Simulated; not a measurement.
Reactions of CHBF2O, SMILES `O=CB(F)F`.

Isolated molecules relaxed with PBE0-D4/def2-TZVP; ΔE leaves out vibrations. CCSD(T)/CBS is the MP2 limit (def2-TZVPP, def2-QZVPP) plus CCSD(T) − MP2 in def2-TZVPP, frozen cores. This one scheme is used for every species. Each species was taken in one conformer, which may not be the lowest.

**Question.** Order these by ΔE at CCSD(T)/CBS, lowest first. (Estimate.)
A. `O=CB(F)F` + NH₃ → `NB(F)F` + `C=O`
B. `O=CB(F)F` + H–F → `FB(F)F` + `C=O`
C. `O=CB(F)F` + NH₃ → `NC=O` + `FBF`
D. `O=CB(F)F` + `CBO` → `CBOC=O` + `FBF`
E. `O=CB(F)F` + H₂O → `OB(F)F` + `C=O`

**Answer.** B (-1.57 eV), E (-1.48 eV), A (-1.32 eV), C (-0.60 eV), D (-0.23 eV).

Largest T1 diagnostic: 0.016, for `NC=O`.

Wall-clock times of runs on species here: PBE0-D4/def2-TZVP vibrational analysis (12 runs), 0.8 s to 1.9 min each. They ran on 2 to 4 threads of various AMD EPYC and Intel Xeon processors (where recorded). Some shared hosts; development build.
